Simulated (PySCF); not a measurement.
TiCpH3, C5H8Ti (singlet state).
Cartesian coordinates in Å at the PBE0-D3(BJ)/def2-SVP level; atoms count from 1:
```xyz
14
C5H8Ti angstrom
Ti    -0.0464   -0.0012   -1.3038
C     -1.1768   -0.0845    0.7240
C     -0.4311    1.1192    0.7096
C      0.9394    0.7703    0.6524
C      1.0385   -0.6429    0.6503
C     -0.2721   -1.1740    0.7001
H     -2.2638   -0.1624    0.7087
H     -0.8413    2.1265    0.7216
H      1.7770    1.4633    0.5813
H      1.9626   -1.2151    0.5873
H     -0.5428   -2.2277    0.6975
H      1.5613   -0.0356   -1.8716
H     -0.8437    1.4350   -1.7537
H     -0.8802   -1.4147   -1.7603
```

NICS = −σ at a ghost point: NICS(0) at the centroid of the ring atoms, NICS(1) 1 Å to either side along the normal of their mean plane, zz for the tensor component along that normal. Level: GIAO B3LYP/pcSseg-1 (pcSseg-2 on Ti) (PySCF, non-relativistic, gas phase) on the PBE0-D3(BJ)/def2-SVP geometry, one conformer.

Ring bond lengths (Å): C2–C3 1.416, C3–C4 1.415, C4–C5 1.417, C5–C6 1.415, C6–C2 1.416.

Task: What do the NICS probes read (ppm)?

Result: 
```json
{"ring": "C2–C3–C4–C5–C6", "type": "5-membered carbocycle", "NICS(0)": "-20.7", "NICS(1), two faces": "-12.5 / -6.0", "NICS(1)zz, two faces": "-21.1 / 149.0", "rms pucker (Å)": "0.00", "centre to ring atoms, mean (Å)": "1.20"}
```

Task: What do they say, and how far can they be read as aromaticity?

Result: 
- C2–C3–C4–C5–C6: mean NICS(1)zz 64.0 ppm, deshielded. C2, C3, C4, C5, C6 have four or more neighbours, and the NICS criterion for π rings isn't applied. The two faces differ by 170.1 ppm, so no symmetry operation interchanges them. NICS(0) lies 11 ppm below the mean NICS(1).

Task: How do the values depend on the level or the medium?

Result: 
```tsv
level	NICS(0), C2–C3–C4–C5–C6	mean NICS(1)zz, C2–C3–C4–C5–C6
B3LYP/pcSseg-1 (pcSseg-2 on Ti), gas	-20.7	64.0
PBE/pcSseg-1 (pcSseg-2 on Ti), gas	-19.4	63.8
PBE0/pcSseg-1 (pcSseg-2 on Ti), gas	-20.9	63.9
```

The geometry is the same throughout.

Wall times with 14 atoms in the input: B3LYP/pcSseg-1 Ti:pcSseg-2 NMR shielding, 54 s; PBE0/pcSseg-1 Ti:pcSseg-2 NMR shielding, 85 s; PBE/pcSseg-1 Ti:pcSseg-2 NMR shielding, 1.8 min. They ran on one thread of AMD EPYC. The times give a sense of scale, and aren't a controlled comparison. The machines were shared, so the times are rough.
